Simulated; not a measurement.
**Nudged elastic band run: H$_{8}$C$_{21}$F$_{3}$**

Input file:

```yaml
crystal:
  lattice:
    - [5.048742, 0.0, 0.0]
    - [0.0, 5.048742, 0.0]
    - [0.0, 0.0, 16.379219]
  atoms:
    - { symbol: H, position: [0.4277868, 0.0, 0.061053] }
    - { symbol: H, position: [0.0722132, 0.0, 0.061053] }
    - { symbol: H, position: [0.9277868, 0.0, 0.061053] }
    - { symbol: H, position: [0.5722132, 0.0, 0.061053] }
    - { symbol: H, position: [0.4277868, 0.5, 0.061053] }
    - { symbol: H, position: [0.0722132, 0.5, 0.061053] }
    - { symbol: H, position: [0.9277868, 0.5, 0.061053] }
    - { symbol: H, position: [0.5722132, 0.5, 0.061053] }
    - { symbol: C, position: [0.25, 0.0, 0.0998033] }
    - { symbol: C, position: [0.75, 0.0, 0.0998033] }
    - { symbol: C, position: [0.25, 0.5, 0.0998033] }
    - { symbol: C, position: [0.75, 0.5, 0.0998033] }
    - { symbol: C, position: [0.25, 0.25, 0.1542931] }
    - { symbol: C, position: [0.75, 0.25, 0.1542931] }
    - { symbol: C, position: [0.25, 0.75, 0.1542931] }
    - { symbol: C, position: [0.75, 0.75, 0.1542931] }
    - { symbol: C, position: [0.00029567, 0.24942471, 0.20424002] }
    - { symbol: C, position: [0.49970564, 0.24943533, 0.20423926] }
    - { symbol: C, position: [0.00015406, 0.75015866, 0.21208351] }
    - { symbol: C, position: [0.49985122, 0.75015508, 0.21207951] }
    - { symbol: C, position: [-0.00096877, 0.01426027, 0.26222847] }
    - { symbol: C, position: [0.50098105, 0.01426636, 0.26222193] }
    - { symbol: C, position: [6.169e-05, 0.48462997, 0.26275086] }
    - { symbol: C, position: [0.49993867, 0.48463659, 0.2627507] }
    - { symbol: C, position: [0.25001436, 0.08576225, 0.31451792] }
    - { symbol: C, position: [0.75000381, 0.08708857, 0.3105704] }
    - { symbol: C, position: [0.25000094, 0.41489125, 0.31154232] }
    - { symbol: C, position: [0.75000384, 0.41037681, 0.31143032] }
    - { symbol: F, position: [0.74997984, -0.00242773, 0.38800307] }
    - { symbol: F, position: [0.24999936, 0.51331071, 0.38856766] }
    - { symbol: F, position: [0.75000203, 0.49670385, 0.38866267] }
    - { symbol: C, position: [1.2499947, 0.00744463, 0.3995036], spin: 0.32 }
magnetization:
  spin_polarized: true
basis:
  ecutwfc: 420.0
kpoints:
  mp_grid: { grid: [2, 2, 1] }
hamiltonian:
  xc: lda
  pseudopotentials: { kind: paw, paw: { folder: soft_1 } }
scf:
  occupations: { method: gaussian, width: 0.02 }
  lower_state_search: "off"
neb:
  images: 7
  f_tol: 0.05
  initial_path: idpp
  max_iterations: 23
  constraints: [{ sites: [0, 1, 2, 3, 4, 5, 6, 7, 8, 9, 10, 11, 12, 13, 14, 15] }]
  final_atoms:
    - { symbol: H, position: [0.42778688, 0.0, 0.06105297] }
    - { symbol: H, position: [0.07221316, 0.0, 0.06105297] }
    - { symbol: H, position: [0.92778692, 0.0, 0.06105297] }
    - { symbol: H, position: [0.5722132, 0.0, 0.06105297] }
    - { symbol: H, position: [0.42778688, 0.50000004, 0.06105297] }
    - { symbol: H, position: [0.07221316, 0.50000004, 0.06105297] }
    - { symbol: H, position: [0.92778692, 0.50000004, 0.06105297] }
    - { symbol: H, position: [0.5722132, 0.50000004, 0.06105297] }
    - { symbol: C, position: [0.25000002, 0.0, 0.09980329] }
    - { symbol: C, position: [0.75000006, 0.0, 0.09980329] }
    - { symbol: C, position: [0.25000002, 0.50000004, 0.09980329] }
    - { symbol: C, position: [0.75000006, 0.50000004, 0.09980329] }
    - { symbol: C, position: [0.25000002, 0.25000002, 0.15429307] }
    - { symbol: C, position: [0.75000006, 0.25000002, 0.15429307] }
    - { symbol: C, position: [0.25000002, 0.75000006, 0.15429307] }
    - { symbol: C, position: [0.75000006, 0.75000006, 0.15429307] }
    - { symbol: C, position: [3.611e-05, 0.25006262, 0.20403996] }
    - { symbol: C, position: [0.499963, 0.25005268, 0.20404292] }
    - { symbol: C, position: [0.00064851, 0.74995768, 0.21221145] }
    - { symbol: C, position: [0.49935025, 0.7499516, 0.2122124] }
    - { symbol: C, position: [-0.000421, 0.0150898, 0.26177954] }
    - { symbol: C, position: [0.50042919, 0.0150725, 0.26178498] }
    - { symbol: C, position: [0.00222011, 0.48582759, 0.26339395] }
    - { symbol: C, position: [0.49779773, 0.48582074, 0.2633924] }
    - { symbol: C, position: [0.25000765, 0.09463153, 0.3137834] }
    - { symbol: C, position: [0.7500168, 0.08891445, 0.30966732] }
    - { symbol: C, position: [0.25002519, 0.41146638, 0.30920853] }
    - { symbol: C, position: [0.75000394, 0.411295, 0.31128178] }
    - { symbol: F, position: [0.75003202, -0.00407986, 0.38731154] }
    - { symbol: F, position: [0.24997445, 0.0719699, 0.4539855] }
    - { symbol: F, position: [0.75001519, 0.49362962, 0.38926549] }
    - { symbol: C, position: [1.24997414, -0.06871969, 0.388207] }
  order_check: false
```

Launched with:

```bash
$ dft run input.yaml --threads 2 --pin off --max-ram 5120MiB --backend cpu --events-out ev --progress --plain --runs-dir out
```

Output, in part (warnings, iteration lines):

```
NEB end point (image 0): max|allowed force component| = 8.196e-3 eV/Å (the criterion of neb.relax_end_points is 1.000e-2)
NEB end point (image 8): max|allowed force component| = 2.150e-2 eV/Å (the criterion of neb.relax_end_points is 1.000e-2)
NEB iter   1: max|band force component| = 4.310e0 eV/Å  barrier→ = 1.9942 eV  barrier← = 2.6972 eV  Δτ_max = 0.1956 Å  (126 SCF iters)
NEB iter   2: max|band force component| = 3.293e0 eV/Å  barrier→ = 1.6712 eV  barrier← = 2.3742 eV  Δτ_max = 0.2000 Å  (81 SCF iters)
NEB iter   3: max|band force component| = 1.401e1 eV/Å  barrier→ = 1.4224 eV  barrier← = 2.1254 eV  Δτ_max = 0.1004 Å  (80 SCF iters)
NEB iter   4: max|band force component| = 2.243e0 eV/Å  barrier→ = 1.2231 eV  barrier← = 1.9260 eV  Δτ_max = 0.0899 Å  (87 SCF iters)
NEB iter   5: max|band force component| = 8.691e-1 eV/Å  barrier→ = 1.1134 eV  barrier← = 1.8163 eV  Δτ_max = 0.0380 Å  (77 SCF iters)
NEB iter   6: max|band force component| = 1.970e0 eV/Å  barrier→ = 1.1183 eV  barrier← = 1.8213 eV  CI = image 2  Δτ_max = 0.1695 Å  (67 SCF iters)
NEB iter   7: max|band force component| = 1.134e0 eV/Å  barrier→ = 1.3738 eV  barrier← = 2.0768 eV  CI = image 2  Δτ_max = 0.0685 Å  (69 SCF iters)
NEB iter   8: max|band force component| = 4.175e-1 eV/Å  barrier→ = 1.3441 eV  barrier← = 2.0470 eV  CI = image 2  Δτ_max = 0.0389 Å  (62 SCF iters)
[... lines left out ...]
NEB iter   9: max|band force component| = 1.262e0 eV/Å  barrier→ = 1.3265 eV  barrier← = 2.0295 eV  CI = image 2  Δτ_max = 0.0196 Å  (60 SCF iters)
NEB iter  10: max|band force component| = 7.521e-1 eV/Å  barrier→ = 1.3383 eV  barrier← = 2.0413 eV  CI = image 2  Δτ_max = 0.0317 Å  (51 SCF iters)
NEB iter  11: max|band force component| = 7.410e-2 eV/Å  barrier→ = 1.3421 eV  barrier← = 2.0451 eV  CI = image 2  Δτ_max = 0.0040 Å  (56 SCF iters)
```

The run converged. The order of the stationary point at the top wasn't checked. Limits of this set-up: coarse k mesh, thin slab, slab without dipole correction, PAW files made for another functional.

Final band (atoms are numbered from 1 in the order of the input):

```csv
image,path coordinate (Å),energy (eV),C27–F30 (Å),F30–C32 (Å)
0,0.00,0.00,1.36,2.50
1,0.40,0.41,1.41,2.08
2,0.80,1.34,1.70,1.62
3,1.15,0.49,2.02,1.36
4,1.50,-0.07,2.25,1.32
5,1.85,-0.37,2.43,1.31
6,2.20,-0.56,2.60,1.30
7,2.55,-0.67,2.76,1.30
8,2.90,-0.70,2.93,1.29
```

The run took 18 min on 2 threads of Arm Neoverse V1 (shared host), peak memory 1.9 GiB.
